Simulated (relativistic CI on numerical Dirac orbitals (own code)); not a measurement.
## Energy levels of Ac XXXIII

These numbers are calculated, not measured: Dirac-Coulomb-Breit CI, KLI orbitals optimised for each configuration, model QED (radiative potential, 1s self-energy scaled to tabulated hydrogen-like ionisation energies), unscaled Slater integrals (own radial code, finite nucleus).

Configurations in the expansion (outside the closed core [Ar] 3d10): 4s2 4p6 4d10 4f11, 4s2 4p6 4d10 4f10 5s, 4s2 4p6 4d9 4f12, 4s2 4p6 4d10 4f9 5s2, 4s2 4p6 4d10 4f10 5p, 4s2 4p6 4d8 4f13, 4s2 4p6 4d10 4f9 5s 5p, 4s2 4p5 4d10 4f12, 4s2 4p6 4d10 4f10 5d, 4s2 4p6 4d10 4f9 5p2, 4s2 4p6 4d9 4f11 5s, 4s2 4p6 4d9 4f10 5s2, 4s 4p6 4d10 4f12, 4s2 4p4 4d10 4f13, 4s2 4p6 4d10 4f10 6s, 4s2 4p5 4d9 4f13, 4p6 4d10 4f13, 4s 4p6 4d9 4f13, 4s 4p6 4d10 4f11 5s, 4s 4p5 4d10 4f13. Levels of other configurations are missing.

The lowest level is 4s2 4p6 4d10 4f11 4I°_15/2, with 86 % of that term; Hund's rules for 4s2 4p6 4d10 4f11 give 4I° with J = 15/2, in agreement.

```csv
No.,Configuration,Term,J,E (cm⁻¹),%,Landé g,jj configuration (%)
1,4s2 4p6 4d10 4f11,4I°,15/2,0,86,1.176,4f7/2^5 (91)
2,4s2 4p6 4d10 4f11,2G°,9/2,33262,44,1.143,4f7/2^5 (98)
3,4s2 4p6 4d10 4f11,2H°,11/2,43164,55,1.118,4f7/2^5 (88)
4,4s2 4p6 4d10 4f11,2P°,3/2,52238,38,1.228,4f7/2^5 (97)
5,4s2 4p6 4d10 4f11,4I°,13/2,68284,96,1.096,4f5/2^5 4f7/2^6 (97)
6,4s2 4p6 4d10 4f11,2D°,5/2,86688,55,1.137,4f7/2^5 (81)
7,4s2 4p6 4d10 4f11,2H°,9/2,97328,36,1.008,4f5/2^5 4f7/2^6 (96)
8,4s2 4p6 4d10 4f11,4F°,7/2,103412,48,1.189,4f7/2^5 (62)
9,4s2 4p6 4d10 4f11,4G°,11/2,106402,48,1.125,4f5/2^5 4f7/2^6 (81)
10,4s2 4p6 4d10 4f11,2G°,7/2,111405,41,1.047,4f5/2^5 4f7/2^6 (80)
11,4s2 4p6 4d10 4f11,4S°,3/2,113645,48,1.288,4f5/2^5 4f7/2^6 (97)
12,4s2 4p6 4d10 4f11,2K°,15/2,120106,71,1.060,4f5/2^5 4f7/2^6 (87)
13,4s2 4p6 4d10 4f11,4G°,9/2,127980,66,1.164,4f5/2^5 4f7/2^6 (94)
14,4s2 4p6 4d10 4f11,2D°,5/2,138215,45,1.163,4f5/2^5 4f7/2^6 (82)
15,4s2 4p6 4d10 4f11,2P°,1/2,142458,84,0.553,4f5/2^5 4f7/2^6 (98)
16,4s2 4p6 4d10 4f11,2I°,13/2,149259,52,1.005,4f5/2^5 4f7/2^6 (93)
17,4s2 4p6 4d10 4f11,2H°,11/2,153715,54,1.030,4f5/2^4 4f7/2^7 (59)
18,4s2 4p6 4d10 4f11,4D°,3/2,157403,32,0.976,4f5/2^5 4f7/2^6 (83)
19,4s2 4p6 4d10 4f11,4G°,5/2,160599,43,0.851,4f5/2^5 4f7/2^6 (92)
20,4s2 4p6 4d10 4f11,4D°,7/2,161348,71,1.306,4f5/2^5 4f7/2^6 (83)
21,4s2 4p6 4d10 4f11,2I°,11/2,162163,41,1.026,4f5/2^5 4f7/2^6 (67)
22,4s2 4p6 4d10 4f11,2L°,17/2,165397,100,1.054,4f5/2^5 4f7/2^6 (100)
23,4s2 4p6 4d10 4f11,4I°,9/2,170525,44,0.967,4f5/2^4 4f7/2^7 (83)
24,4s2 4p6 4d10 4f11,2H°,9/2,194069,75,0.956,4f5/2^5 4f7/2^6 (82)
25,4s2 4p6 4d10 4f11,2G°,7/2,195421,49,0.965,4f5/2^4 4f7/2^7 (89)
26,4s2 4p6 4d10 4f11,2D°,5/2,198440,42,1.025,4f5/2^4 4f7/2^7 (95)
27,4s2 4p6 4d10 4f11,2P°,3/2,203262,28,1.113,4f5/2^4 4f7/2^7 (85)
28,4s2 4p6 4d10 4f11,2K°,13/2,210255,49,1.002,4f5/2^4 4f7/2^7 (90)
29,4s2 4p6 4d10 4f11,2D°,3/2,229654,40,0.998,4f5/2^4 4f7/2^7 (89)
30,4s2 4p6 4d10 4f11,2L°,15/2,232728,84,0.958,4f5/2^4 4f7/2^7 (95)
31,4s2 4p6 4d10 4f11,4D°,5/2,236172,43,1.100,4f5/2^4 4f7/2^7 (92)
32,4s2 4p6 4d10 4f11,2G°,7/2,236713,46,1.010,4f5/2^4 4f7/2^7 (56)
33,4s2 4p6 4d10 4f11,4D°,1/2,238653,84,0.100,4f5/2^4 4f7/2^7 (98)
34,4s2 4p6 4d10 4f11,2F°,7/2,243352,50,1.041,4f5/2^5 4f7/2^6 (55)
35,4s2 4p6 4d10 4f11,2H°,11/2,244517,52,1.021,4f5/2^4 4f7/2^7 (98)
36,4s2 4p6 4d10 4f11,2H°,9/2,247307,46,0.932,4f5/2^3 4f7/2^8 (88)
37,4s2 4p6 4d10 4f11,2F°,5/2,288052,79,0.901,4f5/2^5 4f7/2^6 (73)
38,4s2 4p6 4d10 4f11,2G°,9/2,292406,78,1.070,4f5/2^4 4f7/2^7 (81)
39,4s2 4p6 4d10 4f11,2D°,3/2,302852,59,0.902,4f5/2^3 4f7/2^8 (90)
40,4s2 4p6 4d10 4f11,2F°,5/2,352982,78,0.874,4f5/2^3 4f7/2^8 (74)
41,4s2 4p6 4d10 4f11,2F°,7/2,372148,89,1.123,4f5/2^4 4f7/2^7 (91)
42,4f10(5I) 5s,6I,17/2,1344745,69,1.249,4f7/2^4 5s (86)
43,4f10(5I) 5s,4I,15/2,1363899,43,1.150,4f7/2^4 5s (88)
44,4f10(3G) 5s,4G,11/2,1394844,45,1.277,4f7/2^4 5s (90)
45,4f10(3G) 5s,2G,9/2,1406738,27,1.097,4f7/2^4 5s (91)
```

Energies count from the lowest computed level; ° marks odd parity. Percentages are summed over parent terms; the parents shown are those of the largest component, closed shells are left out there. Filled j subshells are mostly left out of the jj labels.

The mean weight of the leading LS term, summed over parents, in these 45 levels is 57 %, and that of the leading jj configuration (from the same eigenvectors) 86 %, so jj coupling describes them better and the LS labels are nominal.

At this charge energies of transitions that change n are usually good to better than 1 %, and those within a shell (Δn = 0) to a few per cent. Terms inside the open d or f shell come out 10 to 20 % too wide with unscaled integrals.

LS names give the leading component of a level, which can be under half, so a name can repeat, a term be missing and a line seem to break the LS rules.

Cost: the calculation behind this took 28 s (wall time) on one thread (processor not recorded).
